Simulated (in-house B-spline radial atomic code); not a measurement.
Ionising Fr31+ with different functionals

Computed with an all-electron radial atomic-structure program (B-spline basis): scalar-relativistic (spin-free X2C) Hamiltonian, Fermi nucleus of rms radius 5.6951 fm, spin-polarised at highest spin, spherical fractional occupations for the functionals, the average over the highest-spin determinants for Hartree-Fock. The ionisation energy is the difference of two self-consistent energies, [Kr] 4d10 4f10 → [Kr] 4d10 4f9, without Breit or QED terms; ε is the level of the shell that loses the electron (its least bound occupied spin orbital). There is no spin-orbit coupling in this Hamiltonian.

Hybrids are left out here: with spherical fractional occupations of an open shell their exact exchange keeps a self-interaction that integer-occupation calculations don't have.

| method | rung | ΔSCF (eV) | -ε(4f) (eV) |
| --- | --- | --- | --- |
| Hartree-Fock | Hartree-Fock | 1189.01 | 1192.58 |
| LDA exchange-only | LDA | 1189.24 | 1159.76 |
| OLYP | GGA | 1194.48 | 1165.01 |
| RPBE | GGA | 1191.81 | 1162.33 |
| PBE | GGA | 1191.90 | 1162.42 |

**Question.** How do they compare with the NIST value?

**Answer.** NIST lists 1180 eV ± 60 (tabulated theory, ground level to ground level). Errors run from +9.01 to +14.48 eV; all lie within about twice that uncertainty, so the table can't rank the methods. Hartree-Fock also lacks correlation.

Time and hardware: 5 timed runs behind this needed 0.37 to 0.69 s of wall time each (median 0.41 s), on one thread (processor not recorded).
